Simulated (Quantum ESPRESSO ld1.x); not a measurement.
Results of a calculation; reference values are marked as such.
The protactinium ion Pa48+, 43 electrons, occupied as [Kr] 4d7 (the NIST ground configuration). Level of theory: scalar-relativistic Kohn-Sham, LDA (Slater exchange, VWN5 correlation), spin-polarised, spherical densities, point nucleus; open shells are filled with parallel spins first (ld1.x of Quantum ESPRESSO 7.5).

Normalised radial functions P(r) = r R(r), r in bohr:

| r | 3d down | 4d down |
|---|---|---|
| 0.001277 | 0.0002 | 0.0001 |
| 0.001816 | 0.0005 | 0.0003 |
| 0.002604 | 0.0013 | 0.0008 |
| 0.003732 | 0.0032 | 0.0021 |
| 0.005349 | 0.0083 | 0.0054 |
| 0.007667 | 0.0213 | 0.0138 |
| 0.0109 | 0.0521 | 0.0337 |
| 0.01563 | 0.1263 | 0.0813 |
| 0.0224 | 0.2909 | 0.1861 |
| 0.0321 | 0.6221 | 0.3930 |
| 0.04601 | 1.1955 | 0.7345 |
| 0.06542 | 1.9592 | 1.1301 |
| 0.09377 | 2.6455 | 1.2864 |
| 0.1344 | 2.6893 | 0.6816 |
| 0.1927 | 1.8513 | -0.7644 |
| 0.2761 | 0.7431 | -1.9539 |
| 0.3958 | 0.1407 | -1.6557 |
| 0.5628 | 0.0100 | -0.6011 |
| 0.8067 | 0.0001 | -0.0719 |

3d down: eigenvalue -5743.9 eV, 0 radial nodes, <r> = 0.138 bohr, 90 % of the charge inside 0.213 bohr. 4d down: eigenvalue -2681.8 eV, 1 radial node at r = 0.162 bohr, <r> = 0.318 bohr, 90 % of the charge inside 0.463 bohr.

Cost: the calculation behind this took 0.87 s (wall time) on one thread (processor not recorded).
